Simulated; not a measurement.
The numbers below are computed, except where a source is named.
Np, configuration [Rn] 5f4 6d1 7s1 7p1 (not the ground configuration).

Level of theory: Dirac Kohn-Sham, PBE, spin-unpolarised, spherical densities, finite nucleus; open shells fill j = l - 1/2 first; Fermi nuclear charge, rms radius 5.7436 fm (a radial shooting solver on a logarithmic mesh with Libxc functionals).

Energy parts (eV):
total: -785320.34
kinetic: 965928.36
electron-nucleus: -2030365.82
Hartree: 292397.91
exchange-correlation: -13280.79

Orbitals (lengths in bohr, moments of r in powers of bohr):
orbital  occ.  eigenvalue (eV)       <r^4>
1s1/2       2        -118735.5   1.853e-07
2s1/2       2        -22269.33  0.00002500
2p1/2       2        -21505.30  0.00001422
2p3/2       4        -17466.70  0.00002735
3s1/2       2        -5642.680   0.0008884
3p1/2       2        -5289.703   0.0007507
3p3/2       4        -4356.579    0.001208
3d3/2       4        -3790.842   0.0007627
3d5/2       6        -3602.582   0.0008736
4s1/2       2        -1448.088     0.01794
4p1/2       2        -1287.447     0.01819
4p3/2       4        -1042.851     0.02800
4d3/2       4        -785.3035     0.02922
4d5/2       6        -740.4478     0.03290
4f5/2       6        -401.8493     0.03449
4f7/2       8        -390.0506     0.03653
5s1/2       2        -324.2272      0.3204
5p1/2       2        -261.1935      0.3829
5p3/2       4        -202.5821      0.5949
5d3/2       4        -109.8254       1.003
5d5/2       6        -101.1032       1.145
5f5/2       4          -5.3311       14.52
5f7/2       0          -4.3752       17.83
6s1/2       2         -50.2707       7.756
6p1/2       2         -31.9615       12.70
6p3/2       4         -22.4211       22.71
6d3/2       1          -3.2643       242.3
6d5/2       0          -2.7247       327.5
7s1/2       1          -4.8453       487.8
7p1/2       1          -2.0578        1583
7p3/2       0          -1.4241        2994

The highest occupied level is 7p1/2 at -2.058 eV. The configuration is held as typed, so some empty levels lie below it. The electron density at the nucleus is 6.755e+06 e/bohr^3. The density falls to 0.001 e/bohr^3 at r = 5.47 bohr. Summed over all electrons, <r^2> = 113.6 bohr^2, which gives a Langevin (diamagnetic) susceptibility term of -90 x 10^-6 cm^3/mol.

Cost: the calculation behind this needed 0.17 s of wall time on one thread (processor not recorded).
